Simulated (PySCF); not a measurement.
B2(mu-H)2(H)4 (B2H6), SMILES B.B (of the two monomers; the molecule is their bridged dimer), neutral, multiplicity 1. Geometry optimised at B3LYP-D3(BJ)/def2-TZVP. The isomer is the one that the SMILES or the coordinates give; other isomers of the formula were not compared.

Computed with B3LYP-D3(BJ)/def2-TZVP in PySCF.

Harmonic wavenumbers (cm⁻¹): 359, 808, 849, 897, 941, 954, 992, 1021, 1196, 1203, 1720, 1863, 2000, 2180, 2608, 2622, 2699, 2714. Rotational constants (GHz): 80.95, 18.60, 17.08; symmetry number 4.

### Question
Work out the zero-point energy and the ideal-gas rigid-rotor harmonic-oscillator thermochemistry at 298.15 K and 1 atm.

### Answer
ZPE = ½ Σ hcν = ½ × 27625 cm⁻¹ = 165.24 kJ/mol. H − E(el) = 177.11 kJ/mol. Entropy in J/(mol K): translation 150.16, rotation 72.42, vibration 8.98, total 231.55. G − E(el) = 108.08 kJ/mol. Cp = 55.75 J/(mol K).
